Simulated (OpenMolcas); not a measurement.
Cm4+ with 8 ligands (fluoride) in square antiprismatic coordination (D4d) at 2.26 Å, a polar angle of 61.9° against the regular 57.3°. A charge of +0.5 e stands 3.2 Å behind each ligand. Ligand basis ANO-RCC-VDZP.

```
Program             : OpenMolcas 26.06
Method              : CASSCF
Basis               : ANO-RCC-VDZP [8s7p5d3f1g]
Scalar Hamiltonian  : DKH2, point nucleus
Active space        : 6 electrons in 7 orbitals (5f)
State averaging     : 2S+1 = 7 even, 7 roots; 2S+1 = 5 even, 105 roots kept (CI in the orbitals of an earlier block, 86 in the spin-orbit step); 2S+1 = 3 even, 141 roots kept (CI in the orbitals of an earlier block, 76 in the spin-orbit step); 2S+1 = 1 even, 26 roots kept (CI in the orbitals of an earlier block, 0 in the spin-orbit step)
Spin-orbit coupling : RASSI with atomic mean-field integrals over the reference wave functions
```

Task: What is the spin-free ground state?

Result: A state of multiplicity 7, 2-fold in its orbital part, 100 % from free-ion F terms; it has the highest spin that f6 allows.

Task: Where is the first state of the same spin?

Result: A 2-fold state lies at 58.4 cm-1 above the ground state.

Task: What are the lowest two levels with spin-orbit coupling?

Result: A 1-fold level, then a 1-fold level 2078 cm-1 above it. Their leading multiplicities are 7 (57 %) and 7 (70 %).

Task: What is χT at 300 K, and how does it compare with the textbook value?

Result: Hund's rules give f6 a J = 0 ground level with no moment of its own; the computed χT of 0.204 cm3 K/mol at 300 K comes from higher levels.

High states are left out of the spin-orbit mixing, so the order of close 5f levels may be wrong. Without dynamic correlation the ligand-field splitting of an f shell can come out too small, at times by half. The first state left out of the spin-orbit step lies near 39000 cm-1 above the lowest spin-free state of the reference (among the parities and spins computed), and the lists stop at four fifths of that energy or lower. No measured value stands beside these numbers; the geometry was imposed, not optimised, and the real ion may take another.

Timing: the OpenMolcas run behind this (9 atoms in its input) took 6.3 min of wall time on one thread of Arm Neoverse V1. Launch command: `OMP_NUM_THREADS=1 MOLCAS_MEM=2457 MOLCAS_PROJECT=a pymolcas a.inp > a.log`. The host was shared, so the time is rough.
